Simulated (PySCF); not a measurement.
Calculation: B3LYP-D3(BJ)/def2-TZVP in PySCF. All species are isolated molecules in the gas phase. One relaxed conformer stands for a flexible species; it need not be the lowest. B3LYP has the VWN-RPA correlation part, as in Gaussian. Delta-SCF ions had no search for a lower state. Excitations are Tamm–Dancoff values on a coarser integration grid. The basis has no diffuse functions, so Rydberg states are missing or too high.

Reference species (SMILES): `C#CCN` (neutral, multiplicity 1).

| Quantity | Result |
|---|---|
| vertical ionisation energy (Delta-SCF) | 9.55 eV |
| HOMO–LUMO gap | 7.37 eV |
| HOMO | -7.01 eV |
| T1 excitation (TDA) | 5.36 eV |

Changed species: `C(=C=N)C`.

Task: Give the shifts of the vertical ionisation energy (Delta-SCF), HOMO–LUMO gap, HOMO and T1 excitation (TDA).

Result: the vertical ionisation energy (Delta-SCF) falls by 0.75 eV, to 8.80 eV; the HOMO–LUMO gap falls by 1.38 eV, to 5.99 eV; the HOMO rises by 0.71 eV, to -6.30 eV; the T1 excitation (TDA) drops by 1.35 eV, to 4.01 eV.
